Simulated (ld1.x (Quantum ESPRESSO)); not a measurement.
## Pr (Z = 59): ultrasoft pseudisation with BLYP, scalar-relativistic reference atom.

| Property | Result |
| --- | --- |
| Element | praseodymium |
| Generator | ld1.x (Quantum ESPRESSO) 7.5 |
| Type | ultrasoft |
| Functional | BLYP |
| Relativity | scalar-relativistic |
| Frozen core | [Kr] |
| Valence charge | 23 |
| Reference configuration | 4d10 4f2 5s2 5p6 5d0 6s0 6p0 (charge +3) |
| Partial waves | 5s (bound): rcut 1.85, rcutus 2.15 bohr; 6s (bound, empty): rcut 1.85, rcutus 2.15 bohr; 5p (bound): rcut 2.10, rcutus 2.65 bohr; 6p (bound, empty): rcut 2.10, rcutus 2.65 bohr; 4d (bound): rcut 1.10, rcutus 1.40 bohr; 5d (bound, empty): rcut 1.10, rcutus 1.40 bohr; 4f (bound): rcut 1.05, rcutus 1.25 bohr; 4f channel at 0.1 Ry: rcut 1.05, rcutus 1.25 bohr |
| Local potential | all-electron potential smoothed inside 2.15 bohr (lloc = -1) |
| Core correction | none |
| Augmentation charge | PSQ, inside the norm-conserving radii |

Q: Does the generator finish with these settings?

A: Yes, a potential is produced and its reference levels are reproduced.

Q: Is the overlap operator S = 1 + Σ q|β⟩⟨β| positive definite (Bessel basis up to 400 Ry)?

A: No: its lowest eigenvalue is -0.022, in the p channel, so the generalised eigenproblem breaks down once the basis is large enough.

Test run stopped at test 1 of 7 (negative rho).

The ghost test of this file was not conclusive. Its overlap operator is not positive definite in a basis up to 400 Ry (lowest eigenvalue p -0.02), so the file is unfit for use: the generalised eigenproblem breaks down once the basis is large enough, and its test numbers describe a broken file.

Cost: the calculation behind this took 1.9 s (wall time) on one thread (processor not recorded).
